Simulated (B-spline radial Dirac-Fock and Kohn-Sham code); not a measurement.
Scattering functions of Lr¹⁵⁺

System: lawrencium as Lr¹⁵⁺ in the configuration [Xe] 4f14 5d10 5f8 6s2.

Input file task.json (cfg lists n, l and occupation; rrms is the nuclear radius in fm):

```json
{"items": [{
  "Z": 103,
  "q": 15,
  "cfg": [[1, 0, 2], [2, 0, 2], [2, 1, 6], [3, 0, 2], [3, 1, 6], [3, 2, 10], [4, 0, 2], [4, 1, 6], [4, 2, 10], [4, 3, 14], [5, 0, 2], [5, 1, 6], [5, 2, 10], [5, 3, 8], [6, 0, 2]],
  "A": 266,
  "rrms": 5.9465,
  "do": ["scatter"],
  "s": [0.0, 0.05, 0.1, 0.15, 0.2, 0.25, 0.3, 0.35, 0.4, 0.45, 0.5, 0.6, 0.7, 0.8, 0.9, 1.0, 1.1, 1.2, 1.4, 1.6, 1.8, 2.0, 2.5, 3.0, 3.5, 4.0, 5.0, 6.0],
  "pz": [0, 0.1, 0.15, 0.21, 0.31, 0.46, 0.67, 0.97, 1.4, 2.1, 3.0, 4.4, 6.5, 9.5, 14.0, 20.0, 29.0, 43.0, 63.0, 92.0, 130.0],
  "hv_scatter": [2000, 5000, 17479.3, 30000, 50000, 100000, 500000, 1000000]
}]}
```

Run with: `python xray_run.py task.json out`

Method: relativistic Hartree-Fock (Dirac-Fock) wave functions, averaged over the configuration. Computed with a radial finite-basis atomic code. f₀ is the Fourier transform of the spherical electron density, S the Waller-Hartree incoherent function, and s = sin θ/λ.

```csv
s (Å⁻¹),f₀,S
0,88.000,0.000
0.05,87.632,0.347
0.1,86.547,1.342
0.15,84.804,2.858
0.2,82.492,4.723
0.25,79.723,6.763
0.3,76.621,8.837
0.35,73.311,10.859
0.4,69.908,12.794
0.45,66.512,14.646
0.5,63.206,16.437
0.6,57.079,19.919
0.7,51.778,23.305
0.8,47.322,26.544
0.9,43.602,29.592
1,40.463,32.456
1.1,37.757,35.161
1.2,35.360,37.712
1.4,31.171,42.284
1.6,27.510,46.084
1.8,24.282,49.236
2,21.503,51.952
2.5,16.594,57.735
3,13.907,62.648
3.5,12.200,66.700
4,10.727,69.866
5,8.061,74.259
6,6.227,77.236
```

f₀ starts at the number of electrons, 88, and has fallen to half at s ≈ 0.89 Å⁻¹. The sum of ⟨r²⟩ over the electrons is 20.08 bohr².
